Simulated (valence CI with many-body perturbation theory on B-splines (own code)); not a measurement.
## Sensitivity of CI+MBPT for Lr LXXIII

Calculated by valence CI with perturbative core correlation (CI+MBPT): three valence electrons over a frozen Dirac-Fock core [Ar] 3d10, radial functions for each j: 6 s, 6 p, 5 d, 3 f, 1 g, with the one-electron correlation potential Σ1 (screened to all orders), the two-electron term Σ2, the three-electron term Σ3, Breit, model QED; selected single and double excitations, second order for the rest, scaled by the run's own slope (own B-spline code, finite nucleus).

The last digits are not significant, and no measured levels were compared; by estimate large intervals hold to a few tenths of a per cent, small ones and those within an open d or f shell to about a per cent.

The reference run has the lowest level (4s^2 4p1/2) J=1/2 and an ionisation energy of 6027.47 eV. Its largest variational space holds 2869 state functions.

Levels are named by their leading jj configuration (3d3/2^4 stands for four electrons in 3d with j = 3/2), which in mixed levels can hold well under half, so a name can repeat and another be missing. Letters in brackets count levels of one name in rising energy.

| Level | Reference (cm⁻¹) | Shift (cm⁻¹) |
| --- | --- | --- |
| (4s 4p1/2^2) J=1/2 | 1475370 | -17 |
| (4s^2 4p3/2) J=3/2 | 4772330 | +34 |
| (4s 4p1/2 4p3/2) J=3/2 [a] | 6058160 | +17 |
| (4s 4p1/2 4p3/2) J=5/2 | 6174040 | +17 |
| (4s 4p1/2 4p3/2) J=3/2 [b] | 6319390 | +18 |
| (4s 4p1/2 4p3/2) J=1/2 | 6342570 | +17 |
| (4s^2 4d3/2) J=3/2 | 6965460 | +44 |
| (4p1/2^2 4p3/2) J=3/2 | 7785760 | +1.0 |
| (4s^2 4d5/2) J=5/2 | 7862860 | +47 |
| (4s 4p1/2 4d3/2) J=3/2 [a] | 8138720 | +28 |
| (4s 4p1/2 4d3/2) J=5/2 | 8250770 | +28 |
| (4s 4p1/2 4d3/2) J=1/2 | 8418860 | +28 |

The ionisation energy moves by +0.0059 eV.

**Question.** Which of these changes was made?
A. cutoff of virtual states (hartree) 21218 → 37440
B. highest l with Σ1, explicit Σ2 and valence Breit (higher l get mean screening factors) 3 → 1
C. factor on the speed of light 1 → 1.1
D. averaging of valence orbitals over low configurations on → off

**Answer.** A. cutoff of virtual states (hartree) 21218 → 37440.

Time and hardware: 5 timed runs behind this took 20 to 36 s of wall time each (median 35 s), on one thread of Arm Neoverse N1. The hosts were shared with other jobs, which can slow a run.
